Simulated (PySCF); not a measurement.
This PySCF input asks for the NMR shieldings of `CC(C)[C@H](BF)[AlH][F]`, C4H10AlBF2; the geometry comes from GFN2-xTB.

```python
import basis_set_exchange as bse
import numpy as np
from pyscf import gto, dft
from pyscf.prop import nmr

atoms = """
C     1.437864   -0.886439    0.870612
C     0.784142   -0.322677   -0.385144
C     1.095710    1.165155   -0.496729
C    -0.737098   -0.541284   -0.318127
B    -1.607733   -0.257912   -1.565714
F    -2.848242   -0.746075   -1.556554
Al   -1.494885    0.437383    1.287465
F    -1.879601    2.039210    1.377800
H     1.276216   -1.959008    0.951226
H     0.988787   -0.403615    1.750526
H     2.509079   -0.695486    0.883872
H     1.192890   -0.839934   -1.261560
H     2.168657    1.342349   -0.536076
H     0.634664    1.589301   -1.384484
H     0.687362    1.682115    0.381913
H    -0.947252   -1.569902    0.020993
H    -1.315411    0.352408   -2.526090
H    -1.953909   -0.379271    2.494416
"""
names = dict.fromkeys(["C", "B", "F", "Al", "H"], "pcSseg-1")
basis = {el: gto.basis.parse(bse.get_basis(n, elements=[el], fmt="nwchem")) for el, n in names.items()}
mol = gto.M(atom=atoms, basis=basis, charge=0, verbose=0)
mf = dft.RKS(mol, xc="PBE0")
mf.grids.level = 2
mf.grids.alignment = dft.numint.BLKSIZE   # the property module wants whole blocks of grid points
mf.conv_tol = 1e-9
mf.kernel()

calc = nmr.RKS(mf)   # GIAO
C = mf.mo_coeff
Co = C[:, mf.mo_occ > 0]
resp = mf.gen_response(singlet=True, hermi=2)
def vind(x):   # induced exchange potential for any number of trial vectors
    d = np.einsum("pi,xij,qj->xpq", C, 2 * x.reshape(-1, C.shape[1], Co.shape[1]), Co, optimize=True)
    return np.einsum("xpq,pi,qj->xij", resp(d - d.transpose(0, 2, 1)), C, Co, optimize=True).ravel()
mo1, _ = nmr.rhf.solve_mo1(calc, with_cphf=vind)
sigma = calc.kernel(mo1)
for i, s in enumerate(sigma):   # ppm
    print("%2d %-2s %9.2f" % (i, mol.atom_pure_symbol(i), np.trace(s) / 3))
```

Problem. What are the results?

Solution. 
```
 0 C     149.07
 1 C     156.79
 2 C     151.82
 3 C     127.80
 4 B      46.39
 5 F     199.18
 6 Al    370.57
 7 F     298.26
 8 H      29.92
 9 H      31.52
10 H      30.13
11 H      29.57
12 H      30.15
13 H      29.53
14 H      31.36
15 H      29.85
16 H      26.18
17 H      26.76
```

These numbers come from an equivalent density-fitted implementation of the same equations, which agrees with the script to about 0.01 ppm for H and up to a few tenths of a ppm for heavy atoms, so last digits may differ.

Size and cost of the density-fitted run: 193 basis functions, 62 s wall time on 1 thread of an Arm Neoverse N1, shared host; peak memory 0.85 GiB.
